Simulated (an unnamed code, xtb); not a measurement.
# C4H5FO2Se: 5 structures ranked

5 gas-phase structures of C4H5FO2Se, from a drawn sample of its isomers (lower ones may exist). Each was relaxed with GFN2-xTB; where two conformers were screened, the lower at r2SCAN-D4/def2-SVP is listed:

A. `O=CO[C@@H]1C[Se][C@@H]1F`, a singlet
B. `C=C([Se]CF)C(=O)O`, a singlet
C. `O=C(O)[C@@H]1C[C@H](F)[Se]1`, a singlet
D. `C[Se]/C(=C/F)C(=O)O`, a singlet
E. `O=C(O)/C=C\[Se]CF`, a singlet

Make a reasoned guess at their ranking by r2SCAN-D4/def2-SVP single-point energy.

Calculated order at r2SCAN-D4/def2-SVP: C (0.0), E (6.7), D (8.5), B (12.4), A (15.3) kcal/mol.

Energies above the lowest of each column, in kcal/mol; the last columns are at PBE0-D3(BJ)/def2-SVP geometries (a dash: not run or not comparable):

```csv
structure,GFN2-xTB,HF/STO-3G,r2SCAN-D4/def2-SVP,PBE0-D3(BJ)/def2-SVP,CCSD(T)/def2-SVP + ΔMP2/def2-TZVPP
C,0.0,0.0,0.0,0.0,0.0
E,6.7,32.1,6.7,8.6,5.8
D,14.4,23.2,8.5,9.7,8.8
B,16.8,29.9,12.4,13.7,–
A,10.8,4.7,15.3,15.9,–
```

Every level run on C puts it lowest or level with the lowest. Flexible structures stand in one conformer each, not always the lowest. Frequencies (GFN2-xTB) were run for C, D, E alone. ΔMP2 is the change of the MP2 energy from the smaller to the larger basis.

Over these structures GFN2-xTB departs from r2SCAN-D4/def2-SVP by 3.2 kcal/mol on average once a common shift is removed. The r2SCAN-D4/def2-SVP energy: about 2.3 s on a shared host (unnamed code).

Hardware used for the timed runs behind this: 4 threads of Arm Neoverse V1. The machines were shared with other jobs. The unnamed code was a development build.
